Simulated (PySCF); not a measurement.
Predicted microwave data (PBE0/pcSseg-1 in PySCF (dipole) on a GFN2-xTB geometry, gas phase) for one isomer of C6H10O3Si:

- Rotational constants: A = 1806, B = 819.4, C = 591.0 MHz
- Dipole components: |μa| = 0.05 D, |μb| = 0.49 D, |μc| = 0.14 D
- Inertial defect: -41.47 u·Å²
- κ: -0.62

Task: Which structure is it? (One computed conformer of each.)
A. `[CH3:1][SiH:2]([CH3:3])/[CH:4]=[CH:5]/[C:6](=[O:7])[O:8][CH:9]=[O:10]` with C1–Si2–C4–C5 -120°, C4–C5–C6–O7 0°, C5–C6–O8–C9 180°, C6–O8–C9–O10 0°
B. `[CH:1]#[C:2][C@@H:3]1[CH2:4][C@H:5]1[O:6][Si:7]([CH3:8])([OH:9])[OH:10]` with C4–C5–O6–Si7 157°, C5–O6–Si7–C8 -69°, O6–Si7–O9–H -26°, O6–Si7–O10–H 175°
C. `[CH3:1][O:2][CH2:3][C@@H:4]1[CH2:5][C:6](=[O:7])[SiH2:8][C:9]1=[O:10]` with C1–O2–C3–C4 -177°, O2–C3–C4–C5 62°, C3–C4–C5–C6 -68°, C4–C5–C6–O7 147°, C5–C6–Si8–C9 11°, C6–Si8–C9–O10 -169°
D. `[O:1]=[CH:2][C@@H:3]1[CH2:4][SiH2:5][C@@H:6]([C:7](=[O:8])[OH:9])[CH2:10]1` with O1–C2–C3–C4 6°, Si5–C6–C7–O8 94°, C6–C7–O9–H 178°, C2–C3–C4–Si5 -159°, C3–C4–Si5–C6 14°, C4–Si5–C6–C7 -107°, Si5–C6–C10–C3 -36°
E. `[CH3:1][O:2][SiH:3]([O:4][CH3:5])[c:6]1[cH:7][cH:8][cH:9][o:10]1` with C1–O2–Si3–O4 59°, O2–Si3–O4–C5 170°, O2–Si3–C6–C7 15°

Result: E. It is CO[SiH](OC)c1ccco1, an asymmetric top, point group C1. The candidates at the same level (rigid rotor, commonest isotopes):

| SMILES | A (MHz) | B (MHz) | C (MHz) | μa (D) | μb (D) | μc (D) | Δ (u·Å²) | point group | rotor |
| --- | --- | --- | --- | --- | --- | --- | --- | --- | --- |
| C#C[C@@H]1C[C@H]1O[Si](C)(O)O | 2062 | 642.8 | 584.7 | 0.62 | 0.12 | 0.29 | -166.83 | C1 | near-prolate asymmetric top |
| C[SiH](C)/C=C/C(=O)OC=O | 3327 | 372.6 | 369.7 | 3.58 | 0.00 | 2.75 | -141.27 | Cs | near-prolate asymmetric top |
| CO[SiH](OC)c1ccco1 | 1806 | 819.4 | 591.0 | 0.05 | 0.49 | 0.14 | -41.47 | C1 | asymmetric top |
| COC[C@@H]1CC(=O)[SiH2]C1=O | 1298 | 1200 | 932.4 | 0.87 | 2.66 | 1.09 | -268.24 | C1 | asymmetric top |
| O=C[C@@H]1C[SiH2][C@@H](C(=O)O)C1 | 2136 | 744.5 | 619.2 | 2.71 | 0.44 | 0.65 | -99.20 | C1 | asymmetric top |

`COC[C@@H]1CC(=O)[SiH2]C1=O` has C 58 % too high; `O=C[C@@H]1C[SiH2][C@@H](C(=O)O)C1` has A 18 % too high; `C#C[C@@H]1C[C@H]1O[Si](C)(O)O` has B 22 % too low; `C[SiH](C)/C=C/C(=O)OC=O` has A 84 % too high. No structure here is proved a minimum.

Cost: 5 timed runs behind this (PBE0/pcSseg-1 NMR shielding; inputs of 20 atoms) needed 54 s to 2.7 min of wall time each (median 93 s), on one thread of various Arm Neoverse and Intel Xeon processors. The hosts were shared with other jobs.
